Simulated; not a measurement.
Consider the cleavage of the Si–Al bond: `[CH3][Al]([SiH3])[Br]` + `NC(Cl)=[Se]` → `[SiH3]NC(Cl)=[Se]` + `[CH3][AlH][Br]`.

Computed with an electronic-structure code on PBE0-D4/def2-TZVP structures; ΔE is electronic, products minus reactants. CBS: MP2 limit from def2 TZ/QZ plus the TZ coupled-cluster correction, frozen cores. Functionals use def2-TZVPP. B3LYP here is the variant with VWN-RPA as its local correlation; programs differ in this. For Br, Se outer-core shells are correlated without core-valence functions, which leaves a few kJ/mol of doubt a bond. Scalar relativity is left out up to krypton. Each species was taken in one conformer, which may not be the lowest.

`[CH3][Al]([SiH3])[Br]`:

```xyz
10

C    -1.415    1.344    0.085
Al   -0.315   -0.147    0.669
Si    1.542   -1.114   -0.603
Br   -0.764   -1.088    2.688
H    -1.904    1.110   -0.867
H    -0.797    2.230   -0.090
H    -2.187    1.601    0.813
H     2.193   -2.247    0.108
H     2.581   -0.079   -0.876
H     1.066   -1.610   -1.927
```

`NC(Cl)=[Se]`:

Z-matrix (Å, degrees):
```
N
C 1 1.331
H 1 1.006 2 121.6
H 1 1.006 2 118.3 3 180.0
Cl 2 1.738 1 111.3 3 0.0
Se 2 1.777 1 125.7 3 180.0
```

`[SiH3]NC(Cl)=[Se]`:

Cartesian coordinates in Å:
```
Si 1.291 -0.222 0.178
N -0.460 -0.444 0.079
C -1.394 0.457 -0.251
Cl -0.679 2.006 -0.607
Se -3.146 0.181 -0.336
H 1.849 0.151 -1.140
H 1.764 -1.566 0.586
H 1.635 0.787 1.204
H -0.861 -1.350 0.288
```

`[CH3][AlH][Br]`:

```xyz
7

C    -0.591   -0.673   -0.325
Al    0.741    0.619    0.237
Br    0.153    2.267    1.677
H    -0.703   -0.656   -1.414
H    -1.569   -0.490    0.123
H    -0.276   -1.688   -0.059
H     2.246    0.620   -0.239
```

```
        level  ΔE (kcal/mol)
        B3LYP           -7.5
HF/def2-TZVPP          -10.5
```

Problem. What does CCSD(T)/CBS give? (An estimate is asked.)

Solution. The calculation gave: -9.4 kcal/mol. The listed levels differ from it by 1.9, -1.1 kcal/mol.

Largest T1 diagnostic among the species: 0.016.

The D4 term adds −1.3 kcal/mol with B3LYP and −0.6 kcal/mol with PBE0; it sums over pairs of atoms, weighted by their polarisabilities, and B3LYP, whose exchange is more repulsive, gets the larger term. From PBE to PBE0 (25 % exact exchange), in def2-TZVPP and without D4, ΔE moves by −1.1 kcal/mol.

CCSD(T)/CBS has its own doubt, a few kJ/mol and more with outer-core shells, so smaller differences from it don't rank the levels.

Wall times of runs on species here (6 to 10 atoms): PBE0-D4/def2-TZVPP single point (4 runs), 2 to 5.5 s each on 2 to 4 threads; PBE0-D4/def2-TZVP relaxation (4 runs), 11 to 51 s each on 2 to 4 threads; PBE0-D4/def2-TZVP vibrational analysis (3 runs), 62 s to 2.8 min each on 2 to 4 threads; CCSD(T)/def2-TZVPP single point (4 runs), 3.7 s to 4.8 min each on 2 to 4 threads, plus one NVIDIA H100 GPU for one of the runs. They ran on various AMD EPYC and Arm Neoverse processors (where recorded). Some hosts and some GPUs were shared with other jobs. The program was a development build.
